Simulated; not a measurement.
All-electron atom: neutral polonium in [Hg] 6p4. All-electron calculation, Dirac Kohn-Sham, PBEsol, spin-unpolarised, spherical densities, point nucleus; open shells fill j = l - 1/2 first. Program: a radial shooting solver on a logarithmic mesh with Libxc functionals.

Spin-orbit splittings of the eigenvalues, e(l+1/2) - e(l-1/2), with zeta = 2 splitting/(2l+1) and mean radii in bohr:

| shell | occ. | splitting (eV) | zeta (eV) | <r> j=l-1/2 | <r> j=l+1/2 |
|---|---|---|---|---|---|
| 2p | 6 | 2456 | 1637 | 0.05292 | 0.06209 |
| 3p | 6 | 551.7 | 367.8 | 0.1587 | 0.1754 |
| 3d | 10 | 116.5 | 46.60 | 0.1521 | 0.1572 |
| 4p | 6 | 137.0 | 91.31 | 0.3705 | 0.4054 |
| 4d | 10 | 25.55 | 10.22 | 0.4080 | 0.4191 |
| 4f | 14 | 5.978 | 1.708 | 0.4262 | 0.4322 |
| 5p | 6 | 27.23 | 18.15 | 0.8592 | 0.9472 |
| 5d | 10 | 3.442 | 1.377 | 1.154 | 1.195 |
| 6p | 4 | 2.394 | 1.596 | 2.554 | 2.970 |

Cost: the calculation behind this needed 0.25 s on one thread (processor not recorded).
